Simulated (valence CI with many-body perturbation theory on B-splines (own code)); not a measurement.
The numbers below are computed, except where a source is named.
**Level structure of Lv⁵¹⁺**

Method: valence CI with perturbative core correlation (CI+MBPT): five valence electrons over a frozen Dirac-Fock core [Kr] 4d10 4f14, a basis of 11 s, 11 p, 10 d, 8 f, 5 g, 2 h functions for each j, with the one-electron correlation potential Σ1 (screened to all orders), the two-electron term Σ2, the three-electron term Σ3, Breit, model QED; selected single and double excitations, second order for the rest, scaled by the run's own slope (own B-spline code, finite nucleus).

No measured spectrum was set against this ion. As an estimate, large intervals hold to a few tenths of a per cent, small ones and those within an open d or f shell to about a per cent. The list stops below the first excitations out of the core. The start configuration was taken from a lighter ion of the sequence.

Levels 1 to 6 of 6, with energies above the lowest level, (5s^2 5p1/2^2 5p3/2) J=3/2. "Leading %" is the weight of the configuration and term that name the level; weights of strongly mixed levels are sums over their largest components and can fall short. In the jj column 3d3/2^4 stands for four electrons in 3d with j = 3/2.

```
No.  Configuration  Term    J  E (cm⁻¹)  Leading %    Second component      g                  Leading jj
  1        5s2 5p3   2P°  3/2         0         49    28 % 5s2 5p3 2D°  1.335  5s^2 5p1/2^2 5p3/2 (100 %)
  2     5s2 5p2 5d    2D  3/2   1479600         43  32 % 5s2 5p2 5d 4F  0.790  5s^2 5p1/2^2 5d3/2 (100 %)
  3     5s2 5p2 5d    2D  5/2   1979700         36  18 % 5s2 5p2 5d 4D  1.198  5s^2 5p1/2^2 5d5/2 (100 %)
  4        5s2 5p3   4S°  3/2   2724800         55    44 % 5s2 5p3 2D°  1.462  5s^2 5p1/2 5p3/2^2 (100 %)
  5        5s2 5p3   2D°  5/2   2760300        100                      1.194  5s^2 5p1/2 5p3/2^2 (100 %)
  6        5s2 5p3   2P°  1/2   2813700        100                      0.657  5s^2 5p1/2 5p3/2^2 (100 %)
```

The ionisation energy to 5s2 5p2 3P_0 of the next ion comes out as 2273.4 eV. All 6 levels together are meant to be complete up to 3287100 cm⁻¹.

The calculation behind this took 99 s of wall time on one thread of Arm Neoverse V1. The host was shared with other jobs, which can slow a run.
